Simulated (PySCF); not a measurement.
# Electron correlation in Rn²⁺ (radon, charge +2)

[Xe] 4f14 5d10 6s2 6p3 7s1, high-spin 5S determinant (an excited configuration). Calculation: PySCF 2.14, in aug-cc-pwCVDZ-PP with ECP60MDF (6s5p4d1f, 48 functions); scalar relativity through the core potential. Frozen: 5s2 5p6 5d10; 6 electrons correlated.

```json
{"level": "CCSD", "correlation energy (mhartree)": "-70.08"}
{"level": "(T)", "correlation energy (mhartree)": "-0.95"}
{"level": "CCSD(T)", "correlation energy (mhartree)": "-71.03"}
```

Diagnostics: T1 = 0.0062, D1 = 0.0207, largest double amplitude 0.036.

Spin-orbit coupling is strong in this species (close to jj coupling), so the high-spin LS determinant is a model state, not a physical level. The outer electron is Rydberg-like, and this basis confines it to a smaller radius and binds it less than a complete one would.

Cost of the coupled-cluster step: of the order of 1 core-seconds, for 6 correlated electrons.

Iterations:

```
CC2 = 0
CCSD nocc = (np.int64(5), np.int64(1)), nmo = (39, 39)
frozen orbitals [[0, 1, 2, 3, 4, 5, 6, 7, 8], [0, 1, 2, 3, 4, 5, 6, 7, 8]]
max_cycle = 100
direct = 0
conv_tol = 1e-08
conv_tol_normt = 1e-06
diis_space = 8
diis_start_cycle = 0
Init t2, MP2 energy = -0.0602906147560229
Init E_corr(UCCSD) = -0.0602906148007808
cycle = 1  E_corr(UCCSD) = -0.0683519175244679  dE = -0.00806130272  norm(t1,t2) = 0.0287075
cycle = 2  E_corr(UCCSD) = -0.0696919510135538  dE = -0.00134003349  norm(t1,t2) = 0.0074487
cycle = 3  E_corr(UCCSD) = -0.070101004050433  dE = -0.000409053037  norm(t1,t2) = 0.00238368
cycle = 4  E_corr(UCCSD) = -0.0700808417288074  dE = 2.01623216e-05  norm(t1,t2) = 0.000199013
cycle = 5  E_corr(UCCSD) = -0.0700807048065679  dE = 1.3692224e-07  norm(t1,t2) = 2.0293e-05
cycle = 6  E_corr(UCCSD) = -0.0700806575006773  dE = 4.73058906e-08  norm(t1,t2) = 3.01346e-06
cycle = 7  E_corr(UCCSD) = -0.0700806823306706  dE = -2.48299932e-08  norm(t1,t2) = 4.13076e-07
cycle = 8  E_corr(UCCSD) = -0.0700806806869184  dE = 1.64375211e-09  norm(t1,t2) = 4.70006e-08
UCCSD converged
E(UCCSD) = -286.0704381731565  E_corr = -0.07008068068691845
UCCSD(T) correction = -0.00095242584606411
```

Spin-orbit coupling is strong in this species, so the high-spin LS determinant is a model state.
